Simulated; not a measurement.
Ideal-gas functions of H₄SSeSi (`S[SiH2][SeH]`) at 600 K and 1 bar, from a frequency run at PBE0-D4/def2-TZVP.

Molar mass 143.15 g/mol, point group C1 (symmetry number 1), electronic degeneracy 1, moments of inertia 47.708, 325.718, 364.123 u Å². Harmonic wavenumbers (cm⁻¹, unscaled): 100, 145, 245, 395, 491, 526, 635, 658, 776, 854, 943, 2227, 2242, 2436, 2707.

Use S(trans) = R[1.5 ln M + 2.5 ln T − 1.1517]; rotational temperatures θ = 24.2544 K / I; S(rot) = R[ln(√π/σ · √(T³/θAθBθC)) + 1.5]; for each mode x = 1.438777 ν̃/T, S = R[x/(eˣ − 1) − ln(1 − e⁻ˣ)] and H = RT x/(eˣ − 1); 1 cm⁻¹ = 0.0119627 kJ/mol; R = 8.31446 J/(mol·K).

**Question.** By hand: the entropy, in J/(mol·K).

**Answer.** Translation 185.3. Rotation: θ = 0.5084, 0.0745, 0.0666 K, giving 121.9. Vibration, mode by mode: 20.21, 17.14, 12.86, 9.07, 7.42, 6.91, 5.58, 5.33, 4.26, 3.67, 3.10, 0.25, 0.25, 0.17, 0.09, in all 96.3. Electronic 0.0. Sum 403.5 J/(mol·K).

**Question.** By hand: H − E and G − E in kJ/mol, counted from the electronic energy.

**Answer.** Zero-point energy ½ × 15380 × 0.0119627 = 92.0; thermal vibration 29.4; translation, rotation and pV give 4 RT = 20.0. H − E = 141.4 kJ/mol, and G − E = 141.4 − 600 × 403.5/1000 = -100.7 kJ/mol.

Vibration gives 24 % of the entropy, 37.3 J/(mol·K) of it from the modes under 150 cm⁻¹: soft modes count most, and the harmonic formula is weakest for them. The sum counts one conformer and one mirror image; others add a mixing term.

Wall times of runs on this molecule (7 atoms): PBE0-D4/def2-TZVP relaxation, 47 s; PBE0-D4/def2-TZVP vibrational analysis, 1.9 min. They ran on 2 threads of Arm Neoverse V1. The hosts were shared, so the times are rough. The program was a development build.
